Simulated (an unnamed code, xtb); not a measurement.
One start relaxed at several levels (xtb for GFN2-xTB, else the unnamed code in def2-TZVP; the unnamed code runs unrestricted): [disiloxane]+ (intended: bonds 6 H–Si, 2 O–Si), all coordinates scaled by 1.25.

```xyz
9

Si     0.3012     1.4338    -1.3624
O      0.0292    -0.2273    -0.2357
Si    -0.2988    -1.4504     1.3452
H      0.5594     0.8063    -3.0572
H     -1.2072     2.4534    -1.2185
H      1.7654     2.3102    -0.7125
H      1.0421    -1.1672     2.5521
H     -0.2605    -3.1351     0.6430
H     -1.9306    -1.0239     2.0460
```
Charge +1, spin multiplicity 2.

The start has about Cs symmetry, which a relaxation tends to keep; saddle points are then followed down their imaginary modes, and whether a run stops on one can hang on numerical noise. Bonds are judged by distance (1.2 times the sum of covalent radii, 1.32 for bridging hydrogen, 1.5 where pieces are held stiffly; atoms across a flat four-ring of two O, N, S or halogen bridges, and doubly bridged s-block atoms, are not joined).

The multiplicity alone is fixed; the levels may sit in different spatial states.

```json
[
 {"level": "GFN2-xTB", "first stationary point": "saddle of order 2, 104i, 33i cm⁻¹ (smaller imaginary values count as noise)", "lowering from it (kcal/mol)": "0.1", "final structure": "same bonds", "point group": "C2v", "O–Si bonds (Å)": "1.628", "Si–H bonds (Å)": "1.455 to 1.481", "lowest mode (cm⁻¹)": "54", "rough cost (core-s, shared machine)": "-"},
 {"level": "PBE", "first stationary point": "minimum", "lowering from it (kcal/mol)": "0.0", "final structure": "same bonds", "point group": "C2v", "O–Si bonds (Å)": "1.669", "Si–H bonds (Å)": "1.480 to 1.518", "lowest mode (cm⁻¹)": "30", "rough cost (core-s, shared machine)": "300"},
 {"level": "PBE0", "first stationary point": "first-order saddle, 67i cm⁻¹", "lowering from it (kcal/mol)": "0.5", "final structure": "same bonds", "point group": "…", "O–Si bonds (Å)": "…", "Si–H bonds (Å)": "…", "lowest mode (cm⁻¹)": "52", "rough cost (core-s, shared machine)": "900"}
]
```

Problem. Estimate the withheld PBE0 entries.

Solution. 
- PBE0, point group: C2
- PBE0, O–Si bonds (Å): 1.664
- PBE0, Si–H bonds (Å): 1.475 to 1.525

GFN2-xTB: This xTB method has no spin polarisation; the multiplicity only sets the occupations.
PBE: At the end point <S²> = 0.75.
PBE0: Another start of this set ends 4.78 kcal/mol lower at this level (bonds 2 H–O, 4 H–Si, 1 O–Si, 1 Si–Si; C1).
PBE0: At the end point <S²> = 0.76.
